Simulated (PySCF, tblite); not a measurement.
Isomers of C7H9N3Si. Computed values, GFN2-xTB/tblite, gas phase, harmonic and unscaled. Against measured fundamentals such values can be off by several per cent, at times by over 20. Modes of hydrogen on silicon can be 10 to 20 % off. One conformer each.

Electronic energies: PBE0/pcSseg-1 single points on the GFN2-xTB geometries (PySCF, gas phase).

| SMILES | electronic energy, lowest = 0 (kcal/mol) |
| --- | --- |
| Cc1nnc([SiH3])c(C)c1C#N | 22.1 |
| Cc1c([SiH3])ccc2cnnn12 | 9.7 |
| Cn1nnc2ccc([SiH3])cc21 | 5.0 |
| Cc1cccc2c([SiH3])nnn12 | 5.6 |
| Cc1cc([SiH3])c2n[nH]nc2c1 | 0.0 |

**Question.** How do GFN2-xTB zero-point energies change the relative energies?

**Answer.** 
| SMILES | ZPE (kcal/mol) | of it from modes above 1550 cm⁻¹ | electronic (kcal/mol) | with ZPE, lowest = 0 (kcal/mol) | lowest mode (cm⁻¹) | rings |
| --- | --- | --- | --- | --- | --- | --- |
| Cc1cc([SiH3])c2n[nH]nc2c1 | 90.6 | 40.9 | 0.0 | 0.0 | 61 | 2 |
| Cn1nnc2ccc([SiH3])cc21 | 90.1 | 40.3 | 5.0 | 4.5 | 13i | 2 |
| Cc1cccc2c([SiH3])nnn12 | 90.1 | 38.3 | 5.6 | 5.0 | 45 | 2 |
| Cc1c([SiH3])ccc2cnnn12 | 90.2 | 38.4 | 9.7 | 9.3 | 34 | 2 |
| Cc1nnc([SiH3])c(C)c1C#N | 87.9 | 39.1 | 22.1 | 19.4 | 64 | 1 |

The zero-point energies span 2.7 kcal/mol, from `Cc1nnc([SiH3])c(C)c1C#N` to `Cc1cc([SiH3])c2n[nH]nc2c1`. Slightly imaginary modes are left out of the zero-point energy: `Cn1nnc2ccc([SiH3])cc21` 13.0i cm⁻¹. The order is unchanged.

**Question.** And how do the electronic energies of GFN2-xTB itself compare?

**Answer.** `Cc1cc([SiH3])c2n[nH]nc2c1` 4.3; `Cn1nnc2ccc([SiH3])cc21` 2.9; `Cc1cccc2c([SiH3])nnn12` 0.0; `Cc1c([SiH3])ccc2cnnn12` 1.7; `Cc1nnc([SiH3])c(C)c1C#N` 31.4 kcal/mol, lowest = 0. Against the energies above, taken from the same isomer `Cc1cc([SiH3])c2n[nH]nc2c1`, the largest difference is 12.3 kcal/mol.

Wall-clock times with 20 atoms in the input, where recorded: PBE0/pcSseg-1 NMR shielding in PySCF (5 runs), 47 s to 3.1 min each. They ran on one thread of Arm Neoverse V2 (where recorded). The times give a sense of scale. Some hosts were shared with other jobs.
